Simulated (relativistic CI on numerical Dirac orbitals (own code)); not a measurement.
## Inner-shell lines of No91+

Method of calculation: Dirac-Coulomb-Breit CI, orbitals from a KLI potential per configuration, model QED (radiative potential, 1s self-energy scaled to tabulated hydrogen-like ionisation energies), valence Slater integrals scaled by 0.9 (own radial code, finite nucleus).

Configurations in the expansion (outside the closed core 2s2 2p6): 1s2 3s, 1s 3s 3p, 1s 3s 4p, 1s 3p2, 1s2 3p, 1s 3p 4p. Levels of other configurations are missing.

The table holds the strongest lines. The upper levels have an inner-shell vacancy. Auger decay, open to those above the ionisation limit, is not computed, and radiative decays to configurations outside the model are missing too. Absolute energies can be off by a few tenths of a per cent, and at this charge the scaling can make term splittings too narrow, so close lines can change order. LS names give the leading component, which can be well under half, for lower levels too. Brackets number the levels in order of energy.

```
    λ (Å)                  Upper               Lower   A (s⁻¹)  gA (s⁻¹)
0.0862819   1s 3s 3p 4P°_3/2 [4]   1s2 3s 2S_1/2 [1]  8.50e+15  3.40e+16
0.0862792      1s 3p2 4P_1/2 [7]  1s2 3p 2P°_1/2 [2]  1.30e+16  2.60e+16
0.0862582     1s 3p2 4P_3/2 [12]  1s2 3p 2P°_3/2 [3]  7.84e+15  3.14e+16
0.0862578     1s 3p2 2D_5/2 [13]  1s2 3p 2P°_3/2 [3]  8.61e+15  5.17e+16
0.0862538     1s 3p2 2P_1/2 [14]  1s2 3p 2P°_3/2 [3]  8.68e+15  1.74e+16
0.0851692     1s 3p2 4P_3/2 [12]  1s2 3p 2P°_1/2 [2]  5.66e+15  2.26e+16
0.0851649     1s 3p2 2P_1/2 [14]  1s2 3p 2P°_1/2 [2]  1.85e+16  3.69e+16
0.0851455   1s 3s 3p 2P°_3/2 [9]   1s2 3s 2S_1/2 [1]  1.59e+16  6.37e+16
 0.085141     1s 3p2 2D_3/2 [15]  1s2 3p 2P°_1/2 [2]  1.28e+16  5.11e+16
0.0851308     1s 3p2 4P_5/2 [16]  1s2 3p 2P°_3/2 [3]  4.69e+15  2.81e+16
0.0851272  1s 3s 3p 2P°_1/2 [10]   1s2 3s 2S_1/2 [1]  1.81e+16  3.63e+16
0.0851173     1s 3p2 2P_3/2 [17]  1s2 3p 2P°_3/2 [3]  2.76e+16  1.11e+17
0.0851078     1s 3p2 2S_1/2 [18]  1s2 3p 2P°_3/2 [3]  1.39e+16  2.77e+16
0.0820912   1s 3p 4p 2D_5/2 [33]  1s2 3p 2P°_3/2 [3]  3.15e+15  1.89e+16
0.0817124   1s 3p 4p 2D_3/2 [30]  1s2 3p 2P°_1/2 [2]  3.94e+15  1.58e+16
0.0817109   1s 3p 4p 2P_1/2 [31]  1s2 3p 2P°_1/2 [2]  7.68e+15  1.54e+16
0.0816896  1s 3s 4p 2P°_3/2 [26]   1s2 3s 2S_1/2 [1]  4.72e+15  1.89e+16
0.0816696   1s 3p 4p 4P_5/2 [40]  1s2 3p 2P°_3/2 [3]  4.83e+15  2.90e+16
0.0816653   1s 3p 4p 2D_5/2 [41]  1s2 3p 2P°_3/2 [3]  2.80e+15  1.68e+16
0.0816591   1s 3p 4p 2P_3/2 [42]  1s2 3p 2P°_3/2 [3]  4.66e+15  1.87e+16
```

Cost: the calculation behind this needed 0.24 s on one thread (processor not recorded).
